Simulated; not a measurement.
Results of a calculation; reference values are marked as such.
Isoelectronic series with 18 electrons, each ion in its NIST ground configuration. Code: a radial shooting solver on a logarithmic mesh with Libxc functionals. Model: Dirac Kohn-Sham, PBE, spin-unpolarised, spherical densities, point nucleus. Total energies (hartree) and mean radii <r> (bohr) (* marks an orbital that is empty in some or all of the ions):

ion	configuration	E (hartree)	4s1/2*	3d5/2*	3d3/2*	3p3/2	3p1/2	3s1/2
Pu76+	[Ar]	-22517.6790	0.2556	0.1246	0.1200	0.1411	0.1254	0.1346
Es81+	[Ar]	-25518.4212	0.2372	0.1174	0.1124	0.1326	0.1157	0.1245
Rf86+	[Ar]	-28829.7289	0.2204	0.1109	0.1057	0.1249	0.1067	0.1151
Mt91+	[Ar]	-32506.4828	0.2048	0.1050	0.09961	0.1179	0.09834	0.1064

Time and hardware: 4 timed runs behind this needed 0.05 s of wall time each, on one thread (processor not recorded).
